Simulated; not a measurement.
Bond length: PBE against B3LYP (VWN5) for 12 species with C–Si bonds (Å; each level at its own relaxed geometries; where no basis is named, def2-TZVP; DFT functionals carry a dispersion term only where D3 is named).

| species | quantity | PBE |
|---|---|---|
| C2H6Cl2Si (SMILES [SiH3][C@@H](Cl)CCl), singlet | mean C–Si bond | 1.913 |
| [C2H7Si]+ (dimethylsilylium, SMILES C[SiH+]C), singlet | mean C–Si bond | 1.824 |
| Si(Me)4 (SMILES C[Si](C)(C)C), singlet | mean C–Si bond | 1.889 |
| CH8OSi2 (SMILES C[SiH2][SiH2]O), singlet | mean C–Si bond | 1.889 |
| CH6Si2, C1[SiH2][SiH2]1 (C2v), singlet | mean C–Si bond | 1.910 |
| C2H10OSi2 (SMILES C[SiH2][Si@@H](C)O), singlet | mean C–Si bond | 1.884 |
| Si(Me)3Cl (SMILES C[Si](C)(C)Cl), singlet | mean C–Si bond | 1.876 |
| CH9NSi2 (SMILES [SiH3]CN[SiH3]), singlet | mean C–Si bond | 1.900 |
| CH4Cl2Si (SMILES C[SiH](Cl)Cl), singlet | mean C–Si bond | 1.860 |
| C2H6Si (SMILES C=C[SiH3]), singlet | mean C–Si bond | 1.869 |
| CH(SiH3)3, singlet | mean C–Si bond | 1.888 |
| CH7ClSi2 (SMILES C[SiH2][SiH2]Cl), singlet | mean C–Si bond | 1.886 |

Task: Predict the sign and size of the difference between PBE and B3LYP (VWN5) for these rows.

Result: Over these rows PBE lies above B3LYP (VWN5) in 12 and below it in 0. Mean signed difference +0.004 Å (median +0.004), mean absolute 0.004 Å. Range: +0.003 ([C2H7Si]+, singlet) to +0.006 (CH6Si2, C1[SiH2][SiH2]1 (C2v), singlet); nearest: [C2H7Si]+, singlet; CH(SiH3)3, singlet.

```json
[
 {"species": "[C2H7Si]+, singlet", "quantity": "mean C–Si bond", "PBE": "1.824", "B3LYP (VWN5)": "1.821", "PBE − B3LYP (VWN5)": "+0.003"},
 {"species": "CH(SiH3)3, singlet", "quantity": "mean C–Si bond", "PBE": "1.888", "B3LYP (VWN5)": "1.885", "PBE − B3LYP (VWN5)": "+0.003"},
 {"species": "C2H6Cl2Si (SMILES [SiH3][C@@H](Cl)CCl), singlet", "quantity": "mean C–Si bond", "PBE": "1.913", "B3LYP (VWN5)": "1.909", "PBE − B3LYP (VWN5)": "+0.004"},
 {"species": "Si(Me)4 (SMILES C[Si](C)(C)C), singlet", "quantity": "mean C–Si bond", "PBE": "1.889", "B3LYP (VWN5)": "1.885", "PBE − B3LYP (VWN5)": "+0.004"},
 {"species": "CH8OSi2 (SMILES C[SiH2][SiH2]O), singlet", "quantity": "mean C–Si bond", "PBE": "1.889", "B3LYP (VWN5)": "1.885", "PBE − B3LYP (VWN5)": "+0.004"},
 {"species": "C2H10OSi2 (SMILES C[SiH2][Si@@H](C)O), singlet", "quantity": "mean C–Si bond", "PBE": "1.884", "B3LYP (VWN5)": "1.880", "PBE − B3LYP (VWN5)": "+0.004"},
 {"species": "C2H6Si (SMILES C=C[SiH3]), singlet", "quantity": "mean C–Si bond", "PBE": "1.869", "B3LYP (VWN5)": "1.865", "PBE − B3LYP (VWN5)": "+0.004"},
 {"species": "CH7ClSi2 (SMILES C[SiH2][SiH2]Cl), singlet", "quantity": "mean C–Si bond", "PBE": "1.886", "B3LYP (VWN5)": "1.882", "PBE − B3LYP (VWN5)": "+0.004"},
 {"species": "Si(Me)3Cl (SMILES C[Si](C)(C)Cl), singlet", "quantity": "mean C–Si bond", "PBE": "1.876", "B3LYP (VWN5)": "1.871", "PBE − B3LYP (VWN5)": "+0.005"},
 {"species": "CH4Cl2Si (SMILES C[SiH](Cl)Cl), singlet", "quantity": "mean C–Si bond", "PBE": "1.860", "B3LYP (VWN5)": "1.855", "PBE − B3LYP (VWN5)": "+0.005"},
 {"species": "CH6Si2, C1[SiH2][SiH2]1 (C2v), singlet", "quantity": "mean C–Si bond", "PBE": "1.910", "B3LYP (VWN5)": "1.904", "PBE − B3LYP (VWN5)": "+0.006"},
 {"species": "CH9NSi2 (SMILES [SiH3]CN[SiH3]), singlet", "quantity": "mean C–Si bond", "PBE": "1.900", "B3LYP (VWN5)": "1.894", "PBE − B3LYP (VWN5)": "+0.006"}
]
```

B3LYP (VWN5) is itself an approximate functional, so these are differences between two approximations. How the rows were picked: each rests on the lowest structure that B3LYP (VWN5) found for a species, here main-group singlets alone whose bonds of this kind lie within 0.06 Å of each other, and only if it has the bonds drawn (isomer and cluster sets apart). 18 such values of this class stand on points that pass the checks (modes over 15 cm⁻¹, clear bonding, no singlet with degenerate open orbitals and, where defined, T1 under 0.022 for singlets or 0.03 for open shells and <S²> within 0.1 of the pure value); species with a large T1 in CCSD(T) are not taken. For 17 of them PBE reaches like points (same bonds, angles within 12°, torsions within 30°, angle sums at three-coordinate atoms within 8°) that pass too; the other 1 are left out, so the spread may be understated. These 12, one a species, are a random draw from those not tabulated elsewhere. Differences are taken before rounding.
